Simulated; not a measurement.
Reactions of `CCN[SiH2]Cl`.

Program: an electronic-structure code. Geometries: PBE0-D4/def2-TZVP. ΔE: electronic, gas phase. CCSD(T)/CBS adds triple-zeta CCSD(T) − MP2 to the extrapolated MP2 energy (def2 sets, frozen cores). This one scheme is used for every species, atoms too. Functionals use def2-TZVPP. No spin–orbit coupling; open shells (•) take unrestricted orbitals. Spin–orbit coupling would lower the free atoms: a little for C, Cl, Si. Elements past krypton have def2 core potentials. For I, Mg outer-core shells are correlated without core-valence functions, so the limit isn't a true one: a few kJ/mol of doubt a bond, and 10 to 20 or more in all where bonds break to atoms. One conformer a species, not always the lowest.

| reaction | CCSD(T)/CBS(def2) (eV) |
| --- | --- |
| `CCN[SiH2]Cl` + HI → `Cl[SiH2]I` + `CCN` | ? |
| `CCN[SiH2]Cl` + H–F → `F[SiH2]Cl` + `CCN` | -0.70 |
| `CCN[SiH2]Cl` + `N[SiH2][SiH3]` → `[SiH3][SiH2]N[SiH2]Cl` + `CCN` | -0.06 |
| `CCN[SiH2]Cl` + H₂ → `CN[SiH2]Cl` + CH₄ | -0.61 |
| `CCN[SiH2]Cl` → `[CH2]` (triplet) + `CN[SiH2]Cl` | 4.61 |
| `CCN[SiH2]Cl` + `N[Si](F)(F)Cl` → `F[Si](F)(Cl)N[SiH2]Cl` + `CCN` | 0.03 |
| `CCN[SiH2]Cl` + `[CH3][Mg][OH]` → `C[O][Mg][CH3]` + `CN[SiH2]Cl` | 0.70 |
| `CCN[SiH2]Cl` → 2 C• + Cl• + 8 H• + N• + Si• | ? |
| `CCN[SiH2]Cl` + `O=C1CCCN1` → `CN1CCCC1=O` + `CN[SiH2]Cl` | ? |
| `CCN[SiH2]Cl` + CH₃OH → `CO[SiH2]Cl` + `CCN` | -0.38 |

(1) Fill in the missing values. (Best estimate.)

Largest T1 diagnostic: 0.013, for `O=C1CCCN1`.

Results:

(1) The program gave: `CCN[SiH2]Cl` + HI → `Cl[SiH2]I` + `CCN`: -0.16 eV; `CCN[SiH2]Cl` → 2 C• + Cl• + 8 H• + N• + Si•: +48.62 eV; `CCN[SiH2]Cl` + `O=C1CCCN1` → `CN1CCCC1=O` + `CN[SiH2]Cl`: +0.20 eV.

Wall-clock times of runs on species here (2 to 16 atoms): PBE0-D4/def2-TZVPP single point (20 runs), 0.05 to 8.5 s each on 2 to 4 threads, plus one NVIDIA H100 GPU for 2 of the runs; PBE0-D4/def2-TZVP vibrational analysis (18 runs), 0.15 s to 6.3 min each on 2 to 4 threads, plus one NVIDIA H100 GPU for 2 of the runs. They ran on various AMD EPYC, Arm Neoverse and Intel Xeon processors (where recorded). Some hosts and some GPUs were shared with other jobs. The program was a development build.
